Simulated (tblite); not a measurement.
Computed values, GFN2-xTB/tblite, gas phase, harmonic and unscaled. Errors from tens to a few hundred cm⁻¹ against measured bands are possible. Modes of hydrogen on aluminium and silicon can be 10 to 20 % off. One conformer each. Multiply charged ions are computed bare, without counter-ions or solvent. Thermal functions are those of the rigid rotor and harmonic oscillator, without mixing of conformers.

Question: Order these by their ideal-gas entropy at 298.15 K and 1 bar, highest first (J/(mol K)).
A. `O=[Se](=O)([O-])[O-]`
B. `C=CN(CC)N=C`
C. `CC(C)[P@@](C)(=O)O`
D. `C[N+](C)(C)[AlH2-][N]1CCCC1`
E. `FC1=CN=CN=N1`
F. `O=C1C[C@H](OCF)[SiH2]1`

Answer: D (492.9), C (403.0), F (398.9), B (369.6), E (311.2), A (286.1).

```tsv
SMILES	atoms	mass (u)	symmetry number	modes under 300 cm⁻¹	ZPE (kJ/mol)	S translation (J/(mol K))	S rotation	S vibration	S	Cp
C[N+](C)(C)[AlH2-][N]1CCCC1	29	158.14	1	12	654.2	172.0	127.0	193.9	492.9	218.7
CC(C)[P@@](C)(=O)O	18	122.05	1	9	387.3	168.8	117.5	116.8	403.0	159.1
O=C1C[C@H](OCF)[SiH2]1	15	134.02	1	5	266.8	169.9	122.0	106.9	398.9	145.9
C=CN(CC)N=C	17	98.08	1	6	375.7	166.0	115.8	87.8	369.6	133.9
Fc1cncnn1	9	99.02	1	1	140.5	166.2	111.4	33.6	311.2	85.7
O=[Se](=O)([O-])[O-]	5	143.90	12	0	28.2	170.8	87.1	28.2	286.1	78.8
```

Entropies and Cp are for 298.15 K and 1 bar.

Run times: 6 timed runs behind this (GFN2-xTB harmonic vibrations; inputs of 5 to 29 atoms) took 0.07 to 3.4 s of wall time each (median 0.56 s), on one thread of various Arm Neoverse and Intel Xeon processors. The hosts were shared with other jobs.
